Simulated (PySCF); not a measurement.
Screening by computed properties: pick the candidate that meets the target.

All species are isolated and taken at one optimised geometry, non-relativistic unless stated. Electronic properties by PySCF.

Dipoles, sizes and rotational constants follow the conformer. The torsions of the flexible species, by atom-mapped SMILES:
- `[SiH3:1][C@@H:2]1[CH2:3][S:4][Si@H:5]1[SiH2:6][Cl:7]`: S4–Si5–Si6–Cl7 -179°
- `[CH3:1]/[C:2]([F:3])=[CH:4]\[CH2:5][C:6]([F:7])([F:8])[F:9]`: C2–C4–C5–C6 -109°, C4–C5–C6–F7 -178°
- `[CH:1]#[C:2][CH2:3]/[CH:4]=[CH:5]\[F:6]`: C2–C3–C4–C5 122°
- `[CH3:1][S:2][Si@@H:3]1[CH2:4][SiH2:5][Si@H:6]1[Cl:7]`: C1–S2–Si3–C4 168°
- `[CH2:1]=[CH:2][Si@@H:3]([Cl:4])[SiH2:5][S:6][SiH3:7]`: C1–C2–Si3–Cl4 -154°, C2–Si3–Si5–S6 61°, Si3–Si5–S6–Si7 167°

(1) Wanted: electronic spatial extent ⟨r²⟩ about the centre of nuclear charge between 1000 bohr² and 2300 bohr² (CAM-B3LYP/def2-SVPD) and HOMO–LUMO gap above 8 eV (CAM-B3LYP/def2-SVPD), at GFN2-xTB geometries. Which candidate meets both?
A. `C#CC/C=C\F`
B. `C=C[Si@@H](Cl)[SiH2]S[SiH3]`
C. `CS[Si@@H]1C[SiH2][Si@H]1Cl`
D. `[SiH3][C@@H]1CS[Si@H]1[SiH2]Cl`
E. `C/C(F)=C\CC(F)(F)F`

(2) Wanted: lowest singlet excitation between 4.6 eV and 7 eV (TDDFT CAM-B3LYP/def2-SVPD) and static isotropic polarisability above 60 au (CAM-B3LYP/def2-SVPD), at GFN2-xTB geometries. Which candidate meets both?
A. `[SiH3][C@@H]1CS[Si@H]1[SiH2]Cl`
B. `C/C(F)=C\CC(F)(F)F`
C. `CS[Si@@H]1C[SiH2][Si@H]1Cl`
D. `C#CC/C=C\F`

Answers

(1) E. Computed values:
| species | electronic spatial extent ⟨r²⟩ about the centre of nuclear charge | HOMO–LUMO gap |
| --- | --- | --- |
| C#CC/C=C\F | 700 bohr² | 10.17 eV |
| C/C(F)=C\CC(F)(F)F | 1420 bohr² | 9.99 eV |
| CS[Si@@H]1C[SiH2][Si@H]1Cl | 2220 bohr² | 7.52 eV |
| [SiH3][C@@H]1CS[Si@H]1[SiH2]Cl | 2420 bohr² | 7.83 eV |
| C=C[Si@@H](Cl)[SiH2]S[SiH3] | 2732 bohr² | 8.60 eV |

(2) A. Computed values:
| species | lowest singlet excitation | static isotropic polarisability |
| --- | --- | --- |
| CS[Si@@H]1C[SiH2][Si@H]1Cl | 4.48 eV | 141.6 au |
| [SiH3][C@@H]1CS[Si@H]1[SiH2]Cl | 4.71 eV | 135.9 au |
| C#CC/C=C\F | 6.64 eV | 58.5 au |
| C/C(F)=C\CC(F)(F)F | 7.17 eV | 64.3 au |

Time and hardware: 5 timed runs behind this (TDDFT CAM-B3LYP/def2-SVPD; inputs of 11 to 16 atoms) took 22 s to 2.2 min of wall time each (median 1.9 min), on one thread of Arm Neoverse N1 or Arm Neoverse V2. The hosts were shared with other jobs.
